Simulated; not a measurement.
Reaction (substitution at a C–Si bond): `OC(O)(O)[SiH2]F` + silanol → `OC(O)(O)O[SiH3]` + `F[SiH3]`

Isolated molecules relaxed with PBE0-D4/def2-TZVP; ΔE leaves out vibrations. CBS: MP2 limit from def2 TZ/QZ plus the TZ coupled-cluster correction, frozen cores. This one scheme is used for every species. DFT in def2-TZVPP. B3LYP here is the variant with VWN-RPA as its local correlation; programs differ in this. Each species was taken in one conformer, which may not be the lowest.

`OC(O)(O)[SiH2]F`:

Cartesian coordinates in Å:
```
O 0.449 -1.505 0.153
C -0.310 -0.366 -0.179
O -1.574 -0.402 0.369
O -0.423 -0.386 -1.573
Si 0.553 1.252 0.368
F 0.995 1.078 1.901
H 0.561 -1.525 1.109
H -2.044 -1.141 -0.041
H 0.352 -0.841 -1.919
H 1.782 1.410 -0.444
H -0.340 2.426 0.257
```

`O[SiH3]`:

Cartesian coordinates in Å:
```
O 0.454 -0.068 1.196
Si 0.014 -0.054 -0.391
H -0.159 0.299 1.834
H -1.232 -0.836 -0.623
H 1.139 -0.672 -1.130
H -0.216 1.331 -0.886
```

`OC(O)(O)O[SiH3]`:

Cartesian coordinates in Å:
```
O 0.825 -0.130 1.290
C -0.433 -0.033 0.718
O -1.184 0.803 1.530
O -0.957 -1.303 0.618
O -0.408 0.494 -0.555
Si 0.750 0.092 -1.680
H 1.048 0.739 1.641
H -1.972 1.048 1.035
H -0.873 -1.713 1.486
H 0.197 0.581 -2.964
H 2.026 0.794 -1.391
H 0.982 -1.371 -1.729
```

`F[SiH3]`:

Z-matrix (Å, degrees):
```
Si
F 1 1.600
H 1 1.482 2 108.3
H 1 1.482 2 108.3 3 -120.0
H 1 1.482 2 108.3 3 120.0
```

**Question.** Is it downhill or uphill in electronic energy at CCSD(T)/CBS, and by how much? (Estimate.)

**Answer.** The program gave: Downhill: ΔE = -1.4 kcal/mol.

**Question.** What do these levels give: ωB97M-V, B3LYP, HF/def2-TZVPP, MP2/def2-TZVPP, MP2/def2-QZVPP, MP2/CBS(def2)? (An estimate is asked.)

**Answer.** Computed: ωB97M-V -2.6, B3LYP -1.2, HF/def2-TZVPP -8.0, MP2/def2-TZVPP -2.2, MP2/def2-QZVPP -1.1, MP2/CBS(def2) -0.5 kcal/mol.

Largest T1 diagnostic among the species: 0.012.

In def2-TZVPP, CCSD(T) changes the Hartree–Fock value by +4.9 kcal/mol (the triples alone add +0.4 kcal/mol) and MP2 changes it by +5.8 kcal/mol. From PBE to PBE0 (25 % exact exchange), in def2-TZVPP and without D4, ΔE moves by −2.4 kcal/mol.

Wall times of runs on species here (5 to 12 atoms): PBE0-D4/def2-TZVPP single point (4 runs), 0.55 to 3.3 s each on 2 to 4 threads; B97M-V/def2-TZVPP single point (2 runs), 2.8 to 3.5 s each on 2 threads; CCSD(T)/def2-QZVPP single point, 13 s on 2 threads; PBE0-D4/def2-TZVP vibrational analysis (2 runs), 7.5 to 22 s each on 2 threads; MP2/def2-QZVPP single point (3 runs), 4.3 to 26 s each on 2 to 4 threads; CCSD(T)/def2-TZVPP single point (4 runs), 1.4 s to 5.5 min each on 2 to 4 threads. They ran on Arm Neoverse V2 or Intel Xeon Platinum 8259CL (where recorded). Some hosts were shared, and the program was a development build.
